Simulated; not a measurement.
Hg I, 80 electrons, occupied as [Hg]. Method: Dirac Kohn-Sham, BLYP, spin-unpolarised, spherical densities, finite nucleus; Fermi nuclear charge, rms radius 5.4648 fm; computed with a radial shooting solver on a logarithmic mesh with Libxc functionals.

X-ray form factor f0, the Fourier transform of the density (f0(0) = 80):

| sin(theta)/lambda (1/angstrom) | f0 (electrons) |
|---|---|
| 0.05 | 78.902 |
| 0.1 | 76.013 |
| 0.15 | 72.158 |
| 0.2 | 68.016 |
| 0.25 | 63.950 |
| 0.3 | 60.116 |
| 0.4 | 53.309 |
| 0.5 | 47.610 |
| 0.6 | 42.823 |
| 0.8 | 35.140 |
| 1 | 29.092 |
| 1.25 | 23.312 |
| 1.5 | 19.325 |
| 2 | 14.959 |

Timing: the run behind this took 0.26 s of wall time on one thread (processor not recorded).
